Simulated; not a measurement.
```yaml
crystal:
  periodic: [false, false, false]
  atoms:
    - {symbol: Sn, position_ang: [-0.003213, 0.000506, 0.001403]}
    - {symbol: S, position_ang: [-0.098846, 0.009980, 2.649893]}
    - {symbol: C, position_ang: [-1.300253, -1.357864, 2.783984]}
    - {symbol: C, position_ang: [-1.192341, 1.466196, 2.775818]}
    - {symbol: H, position_ang: [-2.122914, -1.166399, 2.068635]}
    - {symbol: H, position_ang: [-1.653937, -1.438027, 3.829581]}
    - {symbol: H, position_ang: [-0.758725, -2.270646, 2.472852]}
    - {symbol: H, position_ang: [-2.027361, 1.334215, 2.061275]}
    - {symbol: H, position_ang: [-1.538975, 1.578601, 3.820890]}
    - {symbol: H, position_ang: [-0.582828, 2.333564, 2.460330]}
    - {symbol: S, position_ang: [0.100774, -0.014105, -2.646864]}
    - {symbol: C, position_ang: [1.198826, -1.466895, -2.775373]}
    - {symbol: C, position_ang: [1.297145, 1.357742, -2.785965]}
    - {symbol: H, position_ang: [2.035276, -1.331595, -2.063189]}
    - {symbol: H, position_ang: [1.542728, -1.579357, -3.821224]}
    - {symbol: H, position_ang: [0.592968, -2.335597, -2.456844]}
    - {symbol: H, position_ang: [2.122294, 1.170254, -2.072326]}
    - {symbol: H, position_ang: [1.648270, 1.437470, -3.832568]}
    - {symbol: H, position_ang: [0.753189, 2.269320, -2.475271]}
    - {symbol: F, position_ang: [1.992147, -0.072851, -0.088248]}
    - {symbol: F, position_ang: [-1.998630, 0.074581, 0.089683]}
    - {symbol: F, position_ang: [0.070369, 1.988788, -0.004549]}
    - {symbol: F, position_ang: [-0.075965, -1.987881, 0.008096]}
basis:
  gaussian: {orbitals: def2-TZVP}
magnetization: {spin_polarized: true, initial_magnetization: 2}
hamiltonian: {xc: pbe0, dispersion: d4}
scf: {omitted_lower_state_checks: [starts]}
output: {orbitals: {seedname: orbitals}}
```

```sh
$ dft run in.yaml --threads 4 --pin off --events-out ev --progress --plain --max-ram 6963MiB
```

Question: Does this run fit into the memory that it is given?

Answer: No. It has 444 basis functions, and the program plans for 6.94 GiB where 6.79 GiB are given.

Cost: the PBE0-D4/def2-TZVP single point behind this (23 atoms in its input) lasted 7.5 s of wall time on 4 threads of Arm Neoverse V2. The host was shared with other jobs. The program was a development build.
